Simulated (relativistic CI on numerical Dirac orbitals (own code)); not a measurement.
**One change at a time: Th33+**

Base calculation: Dirac-Coulomb-Breit CI, separate exchange-only KLI orbitals for each configuration, model QED, unscaled Slater integrals.

CI space (outside the closed core [Ar] 3d10): 4s2 4p6 4d10 4f11, 4s2 4p6 4d10 4f10 5s, 4s2 4p6 4d9 4f12, 4s2 4p6 4d10 4f9 5s2, 4s2 4p6 4d10 4f10 5p, 4s2 4p6 4d8 4f13, 4s2 4p6 4d10 4f9 5s 5p, 4s2 4p5 4d10 4f12, 4s2 4p6 4d10 4f10 5d, 4s2 4p6 4d10 4f9 5p2, 4s2 4p6 4d9 4f11 5s, 4s2 4p6 4d9 4f10 5s2, 4s 4p6 4d10 4f12, 4s2 4p4 4d10 4f13, 4s2 4p6 4d10 4f10 6s, 4s2 4p5 4d9 4f13, 4p6 4d10 4f13, 4s 4p6 4d9 4f13, 4s 4p6 4d10 4f11 5s, 4s 4p5 4d10 4f13. Levels of other configurations are missing.

The lowest level and the first level of each name with at least 55 % of one term (blank where a level has no safe partner in the second run):

```csv
Level,Base (cm⁻¹),Shift (cm⁻¹)
4s2 4p6 4d10 4f11 4I°_15/2,0,0
4s2 4p6 4d10 4f11 4I°_13/2,73868,-73868
4s2 4p6 4d10 4f11 2D°_5/2,89287,
4s2 4p6 4d10 4f11 2K°_15/2,126530,-61226
4s2 4p6 4d10 4f11 4G°_9/2,135085,
4s2 4p6 4d10 4f11 2P°_1/2,149861,-76897
4s2 4p6 4d10 4f11 4D°_7/2,169258,
4s2 4p6 4d10 4f11 2L°_17/2,172926,-64261
4s2 4p6 4d10 4f11 2L°_15/2,245843,-137178
4s2 4p6 4d10 4f11 4D°_1/2,252233,-146087
4s2 4p6 4d10 4f11 2F°_7/2,255193,
4s2 4p6 4d10 4f11 2F°_5/2,300260,-161243
4s2 4p6 4d10 4f10 5s 6I_17/2,1452381,+988676
4s2 4p6 4d10 4f10 5s 6I_15/2,1529860,
```

At this charge energies of transitions that change n are usually good to better than 1 %, and those within a shell (Δn = 0) to a few per cent. Terms inside the open d or f shell come out 10 to 20 % too wide with unscaled integrals.

Problem. One thing was changed in a second run, which moved the levels as shown. Which?
A. Breit term removed
B. valence Slater integrals scaled by 0.9
C. QED terms removed
D. only the first 3 configurations
E. non-relativistic limit
F. configuration mixing switched off

Solution. E. Non-relativistic limit. Without relativity the fine structure collapses and s electrons lose their extra binding.

LS names give the leading component of a level, which can be under half, so a name can repeat, a term be missing and a line seem to break the LS rules.

Run times: of two timed runs behind this, the shorter took 13 s of wall time and the longer 15 s, on one thread (processor not recorded).
